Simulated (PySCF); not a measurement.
Ligands exchanged one at a time, Sn C2H5-H. Isolated molecules, 0 K electronic values unless said otherwise. One relaxed conformer stands for each flexible species; it need not be the lowest. Strings in code marks are SMILES.

Method: PBE-D3(BJ)/def2-TZVP // B3LYP-D3(BJ)/def2-SVP run with PySCF 2.14.0. All candidates: neutral, multiplicity 1. Excitations are Tamm–Dancoff values on a coarser integration grid. The basis has no diffuse functions, so Rydberg states are missing or too high.

HOMO: -5.86 eV
LUMO: -0.30 eV
S1 excitation (TDA): 5.69 eV

Task: Name which member has these values.
A. `C[CH2][SnH]([CH2]C)[CH2]C`
B. `C[CH2][SnH2][CH2]C` (C–C–Sn–C torsion -180°, C–Sn–C–C torsion -178°)
C. `C[CH2][Sn]([CH2]C)([CH2]C)[CH2]C`
D. `C[CH2][SnH3]`

Result: C, `C[CH2][Sn]([CH2]C)([CH2]C)[CH2]C`. The others give `C[CH2][SnH3]`: -6.64 eV, -0.46 eV, 6.58 eV; `C[CH2][SnH]([CH2]C)[CH2]C`: -6.02 eV, -0.18 eV, 5.95 eV; `C[CH2][SnH2][CH2]C` (C–C–Sn–C torsion -180°, C–Sn–C–C torsion -178°): -6.19 eV, -0.29 eV, 6.08 eV
